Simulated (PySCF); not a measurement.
Ga(H)(F)2(HOMe) (CH5F2GaO), SMILES CO.[F][GaH][F] (of its parts, which are bonded in the computed structure), neutral, multiplicity 1. Atoms are numbered in the order given.

```xyz
10

Ga     0.3993    -0.5489     0.2921
H      1.2561    -1.7383    -0.1975
F      1.1071     0.8340     1.1621
F     -1.3032    -0.7411     0.7246
C     -1.2834     1.0491    -1.6881
O      0.0416     0.8454    -1.1936
H     -2.0113     1.0690    -0.8654
H     -1.5130     0.2032    -2.3471
H     -1.3182     1.9781    -2.2740
H      0.3408     1.6114    -0.6736
```
Charge 0, spin multiplicity 1.

Geometry optimised at PBE0-D3(BJ)/def2-SVP. The structure was generated by enumeration; whether it is a known compound was not checked.

Calculation: KT2/pcSseg-1 run with PySCF.

GIAO shieldings, no solvent; atoms listed in one row are averaged. δ = σ(ref) − σ: ¹H against TMS (σ = 31.47 ppm); ¹⁹F against CFCl3 (σ = 127.1 ppm); ¹³C against TMS (σ = 185.1 ppm); ¹⁷O against H2O (σ = 330.4 ppm), references at their B3LYP-D3(BJ)/def2-TZVP geometries, non-relativistic.

Question: Estimate the chemical shifts. (Estimate from the structure and the level; the computed values follow.)

Answer: 
| nucleus | atoms | count | δ (ppm) |
|---|---|---|---|
| ¹H | H2 | 1 | 5.16 |
| ¹H | H7, H8, H9 | 3 | 4.18 |
| ¹H | H10 | 1 | 2.27 |
| ¹⁹F | F3 | 1 | -194.8 |
| ¹⁹F | F4 | 1 | -206.9 |
| ¹³C | C5 | 1 | 56.1 |
| ¹⁷O | O6 | 1 | 41.5 |
